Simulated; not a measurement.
The multiplicity was assumed; other spin states weren't computed. def2 core potentials replace the inner electrons of Mo. The geometry has C4h symmetry (within 0.05 Å) and had no frequency check at the DFT level, so a distortion to lower symmetry isn't ruled out.

B3LYP has the VWN-RPA correlation part, as in Gaussian. 

Cartesian coordinates (Å):
```xyz
90

Mo     0.0024     0.0042     1.0404
Mo     0.0006     0.0057    -1.0356
C      4.2360     0.4023     2.4102
C      2.8208    -0.1705     2.4303
N      2.1448    -0.0380     1.1522
C      2.8466    -0.0401     0.0004
N      2.1434    -0.0337    -1.1504
C      2.8182    -0.1553    -2.4302
C      4.2323     0.4200    -2.4071
C      4.9826    -0.1967    -1.2336
N      4.2527     0.0234     0.0000
C      4.9839    -0.2067     1.2311
H      4.1932     1.5055     2.2878
H      4.7676     0.1832     3.3590
H      2.8703    -1.2470     2.7357
H      2.2144     0.3380     3.2128
H      2.2102     0.3583    -3.2082
H      2.8694    -1.2291    -2.7440
H      4.1874     1.5221    -2.2759
H      4.7632     0.2096    -3.3581
H      5.9902     0.2602    -1.1216
H      5.1512    -1.2891    -1.4267
H      5.9921     0.2495     1.1212
H      5.1512    -1.3010     1.4159
C     -0.4000     4.2347     2.4166
C      0.1764     2.8208     2.4342
N      0.0451     2.1468     1.1551
C      0.0453     2.8501     0.0043
N      0.0400     2.1489    -1.1476
C      0.1600     2.8261    -2.4264
C     -0.4183     4.2390    -2.4010
C      0.1965     4.9888    -1.2261
N     -0.0216     4.2561     0.0061
C      0.2066     4.9860     1.2384
H     -1.5032     4.1892     2.2945
H     -0.1820     4.7655     3.3660
H      1.2528     2.8726     2.7394
H     -0.3304     2.2120     3.2158
H     -0.3524     2.2183    -3.2053
H      1.2337     2.8801    -2.7402
H     -1.5203     4.1917    -2.2702
H     -0.2087     4.7719    -3.3511
H     -0.2630     5.9950    -1.1124
H      1.2885     5.1607    -1.4189
H     -0.2525     5.9931     1.1302
H      1.3004     5.1562     1.4231
C     -4.2281    -0.4003     2.4166
C     -2.8143     0.1760     2.4352
N     -2.1403     0.0474     1.1558
C     -2.8437     0.0488     0.0051
N     -2.1428     0.0454    -1.1469
C     -2.8199     0.1668    -2.4255
C     -4.2325    -0.4119    -2.4006
C     -4.9824     0.2018    -1.2250
N     -4.2497    -0.0174     0.0070
C     -4.9795     0.2088     1.2396
H     -4.1828    -1.5033     2.2922
H     -4.7588    -0.1842     3.3666
H     -2.8659     1.2517     2.7429
H     -2.2054    -0.3326     3.2158
H     -2.2119    -0.3444    -3.2050
H     -2.8742     1.2409    -2.7380
H     -4.1849    -1.5140    -2.2707
H     -4.7658    -0.2016    -3.3503
H     -5.9886    -0.2579    -1.1118
H     -5.1544     1.2939    -1.4170
H     -5.9867    -0.2498     1.1308
H     -5.1493     1.3023     1.4266
C      0.4057    -4.2284     2.4105
C     -0.1701    -2.8144     2.4311
N     -0.0408    -2.1384     1.1528
C     -0.0427    -2.8403     0.0011
N     -0.0394    -2.1371    -1.1498
C     -0.1627    -2.8126    -2.4292
C      0.4166    -4.2250    -2.4072
C     -0.1955    -4.9771    -1.2324
N      0.0238    -4.2461     0.0007
C     -0.2031    -4.9778     1.2322
H      1.5087    -4.1832     2.2866
H      0.1891    -4.7604     3.3597
H     -1.2460    -2.8661     2.7381
H      0.3383    -2.2069     3.2129
H      0.3471    -2.2032    -3.2087
H     -1.2372    -2.8669    -2.7401
H      1.5189    -4.1770    -2.2784
H      0.2057    -4.7567    -3.3577
H      0.2653    -5.9831    -1.1210
H     -1.2877    -5.1498    -1.4237
H      0.2553    -5.9849     1.1219
H     -1.2967    -5.1476     1.4183
```
Charge 0, multiplicity 1.

**Question.** What is the computed total energy, LUMO, HOMO–LUMO gap, dipole moment and HOMO (B3LYP-D3(BJ)/def2-SVP // PBE-D3(BJ)/def2-SVP)?

**Answer.** 
```json
{
  "total_energy": "-1888.5788 Ha",
  "LUMO": "0.21 eV",
  "HOMO–LUMO gap": "2.79 eV",
  "dipole_moment": "0.01 D",
  "HOMO": "-2.57 eV"
}
```
